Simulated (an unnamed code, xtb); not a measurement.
## Two structures of CH3AlMgN

We compare a, a doublet given by its coordinates, with b, a doublet given by its coordinates. Both are isolated molecules in the gas phase, relaxed with PBE0-D3(BJ)/def2-SVP.

a (Å):

```yaml
atoms:
  - { symbol: C, position_ang: [-1.5450, 0.5787, -1.1505] }
  - { symbol: Al, position_ang: [1.1227, -0.9009, -1.1734] }
  - { symbol: Mg, position_ang: [-0.0131, 0.4118, -3.6025] }
  - { symbol: N, position_ang: [-0.3044, 0.0291, -1.6559] }
  - { symbol: H, position_ang: [-2.1380, 1.1243, -1.9151] }
  - { symbol: H, position_ang: [-1.3821, 1.3045, -0.3323] }
  - { symbol: H, position_ang: [-2.2218, -0.2015, -0.7556] }
```

Close contacts (Å): C1–N4 1.45, Al2–Mg3 2.99, Al2–N4 1.77, Mg3–N4 2.01, C1–H5 1.11, C1–H6 1.11, C1–H7 1.11.

b (Å):

```xyz
7

C    -3.1427    1.1772   -1.6525
Al   -0.1831    0.3796   -1.9798
Mg   -1.5034   -0.4510    0.1228
N    -2.0097    0.9336   -1.8797
H    -0.5518   -1.1982   -1.5891
H     0.1140    0.7803   -0.3894
H     0.7296    0.8052   -3.1882
```

Close contacts (Å): C1–N4 1.18, Al2–Mg3 2.62, Al2–N4 1.91, Mg3–N4 2.49, Al2–H5 1.67, Al2–H6 1.67, Al2–H7 1.57, Mg3–H5 2.10, Mg3–H6 2.10.

Which of the two would you expect CCSD(T)/def2-SVP electronic energies to favour?

Structure a; the calculation gives E(b) − E(a) = +8.8 kJ/mol.

Level by level:

```
               level              geometry  E(b) − E(a) (kJ/mol)  departure from the last row (kJ/mol)  job, with rough time for the two
PBE0-D3(BJ)/def2-SVP  PBE0-D3(BJ)/def2-SVP                   +46.0                                 +37.1             optimisation, 6.8 min
         HF/def2-SVP  PBE0-D3(BJ)/def2-SVP                   −33.3                                 −42.1           part of the CCSD(T) run
        MP2/def2-SVP  PBE0-D3(BJ)/def2-SVP                    +9.3                                  +0.4           part of the CCSD(T) run
    CCSD(T)/def2-SVP  PBE0-D3(BJ)/def2-SVP                    +8.8                                                      single point, 65 s
```

HF/def2-SVP puts the two in the other order. The largest departure from CCSD(T)/def2-SVP is that of HF/def2-SVP, 42.1 kJ/mol. Levels run at GFN2-xTB geometries aren't shown. MP2 in a larger basis moves the difference by −1.4 kJ/mol, a step that isn't added because spin contamination makes open-shell MP2 unreliable in this search.

With harmonic frequencies from PBE0-D3(BJ)/def2-SVP (ideal gas, rigid rotor, one conformer each, 298.15 K, 1 atm): on the last row, ΔE + ΔZPE = −25.5, ΔH = −24.4, ΔG = −25.0 kJ/mol. The zero-point term alone reverses the order. The free energy reverses the electronic order.

Open shells are spin-unrestricted. The correlated steps freeze 8 core orbitals; the last core shell of Mg is correlated, in a basis made for valence electrons. Run with the unnamed code; the last row on 1 thread of Arm Neoverse N1 on a shared host.

Hardware: 14 timed runs behind this (inputs of 7 atoms), on one thread of Arm Neoverse N1. The machines were shared, and the unnamed code was a development build.
